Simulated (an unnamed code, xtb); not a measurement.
**Isomers of C5H7BF2S in order of energy**

4 gas-phase structures of C5H7BF2S, from a drawn sample of its isomers (lower ones may exist). Each was relaxed with GFN2-xTB; where two conformers were screened, the lower at r2SCAN-D4/def2-SVP is listed:

A. `CSC1=C(B(F)F)CC1`, a singlet
B. `C[C@]1(B(F)F)CC=CS1`, a singlet
C. `C[C@@H]1CC=C(B(F)F)S1`, a singlet
D. `FB(F)[C@@H]1CCC(=S)C1`, a singlet

Question: Estimate their order in r2SCAN-D4/def2-SVP energy at these geometries, lowest first.

Answer: Calculated order at r2SCAN-D4/def2-SVP: C (0.0), D (11.9), B (24.2), A (91.6) kJ/mol.

Energies above the lowest of each column, in kJ/mol; the last columns are at B3LYP-D3(BJ)/def2-SVP geometries and were run for some of them only (a dash: not run or not comparable):

```csv
structure,GFN2-xTB,HF/STO-3G,r2SCAN-D4/def2-SVP,B3LYP-D3(BJ)/def2-SVP,CCSD(T)/def2-SVP + ΔMP2/def2-TZVPP
C,9.6,0.0,0.0,0.0,0.0
D,0.0,39.7,11.9,14.1,19.6
B,32.4,41.4,24.2,22.7,24.1
A,84.2,123.5,91.6,–,–
```

CCSD(T)/def2-SVP + ΔMP2/def2-TZVPP puts C lowest of those it was run on; GFN2-xTB picks D. Flexible structures stand in one conformer each, not always the lowest. Frequencies (GFN2-xTB) were run for B, C, D alone. The ΔMP2 step shifts differences by up to 13.9 kJ/mol, which makes them less sure. ΔMP2 is the change of the MP2 energy from the smaller to the larger basis.

Over these structures GFN2-xTB departs from r2SCAN-D4/def2-SVP by 9.3 kJ/mol on average once a common shift is removed. The r2SCAN-D4/def2-SVP energy: about 3.3 s on a shared host (unnamed code).

Hardware for the timed runs behind this: 2 threads of Intel Xeon at 2.7 GHz. The machines were shared with other jobs. The unnamed code was a development build.
